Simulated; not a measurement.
Results of a calculation; reference values are marked as such.
Q: Ionisation of the bohrium ion Bh10+, [Rn] 5f11, to [Rn] 5f10 as the strength of local exchange is varied. Code: a radial shooting solver on a logarithmic mesh with Libxc functionals. Model: Dirac Kohn-Sham, Slater X-alpha exchange (alpha = 2/3 is LDA exchange), no correlation, spin-unpolarised, spherical densities, finite nucleus; open shells are shared between the two j in proportion to 2j + 1; Fermi nuclear charge, rms radius 5.97 fm (estimated from 0.836 A^(1/3) + 0.57 fm).

alpha  E(Bh10+) (hartree)  exchange (hartree)  IE (eV)  -e of the level emptied (eV)  <r> of it (bohr)
0.693         -41757.8563           -626.7411   205.68                190.95 (5f7/2)            0.7827
0.707         -41770.5196           -639.5921   206.43                191.68 (5f7/2)            0.7817
0.892         -41938.2087           -810.1133   216.40                201.37 (5f7/2)            0.7697
1.012         -42047.3304           -921.4225   223.00                207.80 (5f7/2)            0.7622
x             -41734.3487           -602.8949   204.30                189.62 (5f7/2)            0.7844

Which alpha was used in the last row?

A: alpha = 0.667. NIST Atomic Spectra Database: 198 +/- 2.4 eV (theoretical). The central value is not met in this range of alpha. Spin polarisation and multiplet splitting are left out, so open shells lie too high by an amount that depends on their filling. Sharing an open shell by 2j + 1 raises it above the true ground level by a part of the spin-orbit splitting, which enters the differences from NIST.

Beside tabulated values, note that spin-unpolarised runs miss the spin-polarisation part of the exchange energy of open shells.

Timing: 10 timed runs behind this needed 0.24 to 0.27 s of wall time each (median 0.26 s), on one thread (processor not recorded).
